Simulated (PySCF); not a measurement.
# Finite-field polarisability of O⁻ (oxygen, charge -1)

[He] 2s2 2p5, 2P determinant. All numbers are calculated (PySCF 2.14, scalar relativity by spin-free X2C-1e, in aug-cc-pVDZ-DK (4s3p2d, 23 functions)). Frozen: 1s2. Energy changes in a uniform field (μhartree):

```tsv
axis	F (au)	HF	MP2	CCSD	CCSD(T)
x	0.0056	-101.226	-114.486	-113.430	-115.228
x	0.0112	-405.153	-458.326	-454.100	-461.314
y	0.0042	-98.226	-114.622	-115.836	-119.635
y	0.0084	-393.415	-458.633	-463.782	-478.937
```

By symmetry the remaining axis equals y.

**Question.** Derive α along x at CCSD(T) from the two fields.

**Answer.** With ΔE = −αF²/2 − γF⁴/24, α = −(16 ΔE(F) − ΔE(2F))/(6F²) = 7.347 bohr³.

**Question.** And the mean polarisability at each level?

**Answer.** The components xx, yy, zz at CCSD(T) are 7.347, 13.56, 13.56, the third axis being equal by symmetry to one of the two computed. Means: HF 9.573, MP2 11.10, CCSD 11.16, CCSD(T) 11.49 bohr³.

The polarisability of an anion needs two sets of diffuse s and p functions; this basis lacks them, so these values show the method and not the converged property.

A double-zeta set is small for polarisabilities.
